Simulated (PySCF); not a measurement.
ClFZn (SMILES [F][Zn][Cl]), singlet, at a GFN2-xTB geometry (such geometries of metal compounds can be far from the true shape).

Here is a job for PySCF.
```python
from pyscf import gto, scf, mcscf, mrpt
import numpy

mol = gto.Mole()
mol.atom = '''
    Zn    0.45417538   -0.29690479    0.12908360
    F     1.28243658    0.28548770   -1.26398905
    Cl   -1.48042297    0.37280908    0.44137609
'''
mol.basis = '6-31g*'
mol.verbose = 3
mol.build()

mf = scf.RHF(mol)
mf.kernel()
mc = mcscf.CASSCF(mf, 4, 6)
mc.fix_spin_(ss=0.0)
mc.kernel()
occ = numpy.linalg.eigvalsh(mc.fcisolver.make_rdm1(mc.ci, mc.ncas, mc.nelecas))[::-1]
ss = mc.fcisolver.spin_square(mc.ci, mc.ncas, mc.nelecas)[0]
print('natural occupations', occ.round(4), ' <S^2>', round(ss, 4))
e2 = mrpt.NEVPT(mc).kernel()
print('E(NEVPT2) = %.10f' % (mc.e_tot + e2))
```

### Question
What is the computed SCF-reference HOMO-LUMO gap (CASSCF(6,4)+NEVPT2/6-31G* run with PySCF)?

### Answer
11.45 eV

### Question
Give the total energy at the level CASSCF(6,4)+NEVPT2/6-31G*.

### Answer
-2337.0637 Eh
